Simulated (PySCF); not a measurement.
These are B3LYP-D3(BJ)/def2-TZVP // PBE-D3(BJ)/def2-SVP (PySCF) values and carry that method's errors. Isolated molecules, 0 K electronic values unless said otherwise. One relaxed conformer stands for a flexible species; it need not be the lowest. B3LYP has the VWN-RPA correlation part, as in Gaussian. 

Reference species: [Zn(CH3)2] (neutral, multiplicity 1).

- HOMO: -6.95 eV
- coordination number: 2

Changed species: [Zn(CH3)(OCH3)] (1 of 2 CH3 replaced by OCH3; the reference has 0 of 2 CH3 replaced by OCH3).

**Question.** Give the shifts of the HOMO and coordination number.

**Answer.** the HOMO rises by 0.06 eV, to -6.89 eV; the coordination number stays essentially unchanged.
